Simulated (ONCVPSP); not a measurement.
**Pseudopotential generation for Be: ONCV, PBE, scalar-relativistic.**

Input for ONCVPSP 4.0.1:

```
# ATOM AND REFERENCE CONFIGURATION
# atsym  z   nc   nv     iexc    psfile
  Be 4.00    1    1        4      upf
#
#   n    l    f
    1    0    2.00
    2    0    2.00
#
# PSEUDOPOTENTIAL AND OPTIMIZATION
# lmax
    1
#
#   l,   rc,      ep,       ncon, nbas, qcut
    0    1.40    0.00    3    7    3.60
    1    1.15    0.05    3    7    5.90
#
# LOCAL POTENTIAL
# lloc, lpopt,  rc(5),   dvloc0
    0    5    1.40    0.00
#
# VANDERBILT-KLEINMAN-BYLANDER PROJECTORs
# l, nproj, debl
    0    0    1.80
    1    2    3.20
#
# MODEL CORE CHARGE
# icmod, fcfact, rcfact
    1    0.30    0.00
#
# LOG DERIVATIVE ANALYSIS
# epsh1, epsh2, depsh
   -2.00    5.00    0.02
#
# OUTPUT GRID
# rlmax, drl
    6.00    0.01
#
# TEST CONFIGURATIONS
# ncnf
    4
# nvcnf
#   n    l    f
    1
    2    0    1.00
#
    1
    2    0    1.50
#
    2
    2    0    1.00
    2    1    1.00
#
    2
    2    0    0.00
    2    1    2.00
#
```

Command:

```bash
oncvpsp.x < Be.dat > Be.out
```

Output (shortened: citation, most of the input echo, consistency checks and plot data are left out):

```
ONCVPSP  (Optimized Norm-Conservinng Vanderbilt PSeudopotential)
scalar-relativistic version 4.0.1

test_data: rc < rc(lloc) for l = 1.  Not allowed.
ERROR: test_data found   1 ERROR; stopping
```

The run stopped because the input breaks a rule of the program: no channel may have a smaller radius than the local channel.

The run took about 0.01 s on one core of a shared server CPU.
